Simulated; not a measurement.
The same redistribution along the group B, Al, Ga, In.

Computed with an electronic-structure code on PBE0-D4/def2-TZVP structures; ΔE is electronic, products minus reactants. CCSD(T)/CBS adds triple-zeta CCSD(T) − MP2 to the extrapolated MP2 energy (def2 sets, frozen cores). This one scheme is used for every species. DFT in def2-TZVPP. Elements past krypton have def2 core potentials. For Ga, In outer-core shells are correlated without core-valence functions, which leaves a few kJ/mol of doubt a bond. Scalar relativity is left out up to krypton. Each species was taken in one conformer, which may not be the lowest.

| reaction | PBE-D4 (kcal/mol) | ωB97X-V (kcal/mol) |
| --- | --- | --- |
| `CCB(Cl)Cl` + `ClC1=C[SiH2]1` → `ClB(Cl)Cl` + `CCC1=C[SiH2]1` | -21.9 | -22.8 |
| `C[CH2][Al]([Cl])[Cl]` + `ClC1=C[SiH2]1` → `[Cl][Al]([Cl])[Cl]` + `CCC1=C[SiH2]1` | -40.9 | -44.9 |
| `C[CH2][Ga]([Cl])[Cl]` + `ClC1=C[SiH2]1` → `[Cl][Ga]([Cl])[Cl]` + `CCC1=C[SiH2]1` | -29.9 | -34.0 |
| `C[CH2][In]([Cl])[Cl]` + `ClC1=C[SiH2]1` → `[Cl][In]([Cl])[Cl]` + `CCC1=C[SiH2]1` | -30.7 | -35.3 |

Question: Give the CCSD(T)/CBS values in the same order. (Best estimate.)

Answer: the program gave: -23.1, -45.7, -32.6, -34.2 kcal/mol.

Largest T1 diagnostic: 0.013, for `ClC1=C[SiH2]1`.

Wall times of runs on species here: PBE0-D4/def2-TZVP vibrational analysis (9 runs), 11 s to 3.9 min each. They ran on 2 to 4 threads of various AMD EPYC, Arm Neoverse and Intel Xeon processors (where recorded), plus one NVIDIA H100 GPU for one of the runs. Some shared hosts and GPUs; development build.
